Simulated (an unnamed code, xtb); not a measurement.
Highest harmonic wavenumber: GFN2-xTB against PBE0 for 6 species with Ge–H bonds (cm⁻¹; each level at its own relaxed geometries; xtb for GFN2-xTB; the unnamed code for the rest; where no basis is named, def2-TZVP; DFT functionals carry a dispersion term only where D3 is named).

```csv
species,quantity,GFN2-xTB,PBE,PBE0,GFN2-xTB − PBE0
"GeHCl3, singlet",highest mode,1767,2126,2216,-449
"Ge2H2O2, bonds 2 Ge–H, 4 Ge–O (C2v), singlet",highest mode,1950,2086,2167,-217
"ClGe2H3, [Cl][Ge][GeH3] (Cs), singlet",highest mode,1915,2055,2131,-215
"[Ge3H7]+, singlet",highest mode,2030,2159,2227,-197
"trigermane (SMILES [GeH3][GeH2][GeH3]), singlet",highest mode,2030,2091,2158,-128
"digermane (SMILES [GeH3][GeH3]), singlet",highest mode,2044,2094,2160,-117
```

Over these rows GFN2-xTB lies above PBE0 in 0 and below it in 6. Mean signed difference -220.5 cm⁻¹ (median -206.2), mean absolute 220.5 cm⁻¹. Range: -449 (GeHCl3, singlet) to -117 (digermane (SMILES [GeH3][GeH3]), singlet); nearest: digermane (SMILES [GeH3][GeH3]), singlet.

Modes are matched by rank, not by symmetry. PBE0 is itself an approximate functional, so these are differences between two approximations. How the rows were picked: each rests on the lowest structure that PBE0 found for a species, here main-group singlets alone with hydrogen on one element at most, and only if it has the bonds drawn (isomer and cluster sets apart). 10 such values of this class stand on points that pass the checks (modes over 15 cm⁻¹, clear bonding, no singlet with degenerate open orbitals and, where defined, T1 under 0.022 for singlets or 0.03 for open shells and <S²> within 0.1 of the pure value); species with a large T1 in CCSD(T) are not taken. For 7 of them GFN2-xTB reaches like points (same bonds, angles within 12°, torsions within 30°, angle sums at three-coordinate atoms within 8°) that pass too; the other 3 are left out, so the spread may be understated. These 6, one a species, are a random draw from those not tabulated elsewhere. Differences are taken before rounding.
